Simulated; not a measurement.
Program: an electronic-structure code. Geometries: PBE0-D4/def2-TZVP. ΔE: electronic, gas phase. CCSD(T)/CBS is the MP2 limit (def2-TZVPP, def2-QZVPP) plus CCSD(T) − MP2 in def2-TZVPP, frozen cores. Functionals use def2-TZVPP. For Ge outer-core shells are correlated without core-valence functions, which leaves a few kJ/mol of doubt a bond. Scalar relativity is left out up to krypton. Each species was taken in one conformer, which may not be the lowest.

Reaction (ligand exchange at a Ge–O bond): `FC(F)(F)[O][GeH3]` + `CCO` → `CC[O][GeH3]` + `OC(F)(F)F`

| level | ΔE (eV) |
| --- | --- |
| r2SCAN-D4 | 0.10 |
| CAM-B3LYP-D4 | 0.12 |
| r2SCAN | 0.10 |
| CCSD(T)/def2-SVP | 0.05 |

What does CCSD(T)/CBS give? (Estimate.)

The calculation gave: +0.10 eV. The listed levels differ from it by 0.00, 0.02, 0.00, -0.05 eV.

Largest T1 diagnostic among the species: 0.012.

At CCSD(T), def2-SVP lies −0.04 eV from the extrapolated value and def2-TZVPP −0.01 eV. Leaving LDA and LC-ωPBE aside and taking each functional with its dispersion term where it has one, the values, not all of them listed here, spread over 0.04 eV, from B97M-V to ωB97X-V.

CCSD(T)/CBS has its own doubt, a few kJ/mol and more with outer-core shells, so smaller differences from it don't rank the levels.

Wall times of runs on species here (6 to 12 atoms): PBE0-D4/def2-TZVPP single point (4 runs), 1.6 to 3.6 s each; CCSD(T)/def2-TZVPP single point (4 runs), 26 s to 6.7 min each. They ran on 2 to 4 threads of Arm Neoverse V1 (where recorded). Some hosts were shared, and the program was a development build.
